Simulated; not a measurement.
## Abstraction of H: CHF3S + GeH3(CH2) → CSF3 + GeH3(CH3)

Gas-phase species: CHF3S (trifluoromethanethiol) `FC(F)(F)S`, singlet; GeH3(CH2), doublet; CSF3 `FC(F)(F)[S]`, doublet; GeH3(CH3) (methyl germane), singlet. A radical takes H: the energy is the difference in strength between the S–H bond broken and the C–H bond made.

Shapes, held fixed at every level: PBE0-D4/def2-TZVP. Programs: an electronic-structure code. The zero-point and thermal change to 298 K, harmonic and unscaled (PBE0-D4/def2-TZVP), is +11.0 kJ/mol.

Estimate ΔH(298 K) of this reaction.

The highest level, CCSD(T)/def2-TZVPP, gives ΔH(298 K) = -50.3 kJ/mol; the levels span -56.1 to -39.4. The column of differences is taken from that level and isn't an error. No measured value is set beside it here. Open shells run unrestricted. Relativity is left out for Ge. Outer-core shells of Ge are correlated, in sets that cover them unevenly.

```csv
level,kind,ΔH(298 K) (kJ/mol),less CCSD(T)/def2-TZVPP
SPW92/def2-TZVPP,LDA,-48.9,+1.4
r2SCAN-D4/def2-TZVPP,meta-GGA,-39.4,+10.9
PBE0-D4/def2-TZVPP,global hybrid,-47.3,+3.0
r2SCAN0-D4/def2-TZVPP,global hybrid,-41.1,+9.2
wB97X-V/def2-TZVPP,range-separated hybrid,-49.8,+0.5
CCSD/def2-SVP,coupled cluster or CI,-56.1,-5.8
CCSD(T)/def2-TZVPP,coupled cluster or CI,-50.3,0.0
```

Time and hardware: 32 timed runs behind this (inputs of 5 to 8 atoms) took 0.65 s to 1.9 min of wall time each (median 6 s), on 2 to 4 threads of AMD EPYC 7R13 (where recorded), plus one NVIDIA H100 GPU for one of the runs. Some hosts and some GPUs were shared, and the program was a development build.
